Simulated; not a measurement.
Results of a calculation; reference values are marked as such.
Po63+, 21 electrons, occupied as [Ar] 3d3. Code: a radial shooting solver on a logarithmic mesh with Libxc functionals. Model: scalar-relativistic Kohn-Sham, PBE, spin-unpolarised, spherical densities, point nucleus.

Unscreened Slater integrals over Kohn-Sham orbitals (hartree).

\begin{tabular}{lr}
integral & value \\ \hline
F0(3d,3d) & 6.3137 \\
F2(3d,3d) & 3.2683 \\
F4(3d,3d) & 2.1155 \\
F0(3d,3p) & 5.8577 \\
F2(3d,3p) & 2.8088 \\
G1(3d,3p) & 2.9742 \\
G3(3d,3p) & 1.9996 \\
F0(3d,3s) & 5.8574 \\
G2(3d,3s) & 2.3654 \\
F0(3d,2p) & 7.9801 \\
F2(3d,2p) & 2.4342 \\
G1(3d,2p) & 2.3016 \\
G3(3d,2p) & 1.3259 \\
F0(3p,3p) & 5.5989 \\
F2(3p,3p) & 2.7927 \\
F0(3p,3s) & 5.5879 \\
G1(3p,3s) & 3.6366 \\
F0(3p,2p) & 7.4267 \\
F2(3p,2p) & 1.9005 \\
G0(3p,2p) & 0.76621 \\
G2(3p,2p) & 0.84584 \\
F0(3s,3s) & 5.5902 \\
F0(3s,2p) & 7.3083 \\
G1(3s,2p) & 0.76430 \\
F0(2p,2p) & 15.394 \\
F2(2p,2p) & 7.2535 \\
\end{tabular}

Derived for the open shells (J is the average intra-shell exchange parameter used in DFT+U). 3d: Racah B = F2/49 - 5 F4/441 = 0.04271 hartree, C = 35 F4/441 = 0.1679 hartree, C/B = 3.93, F4/F2 = 0.647, J = (F2 + F4)/14 = 0.3846 hartree.

The run behind this took 0.07 s (wall time) on one thread (processor not recorded).
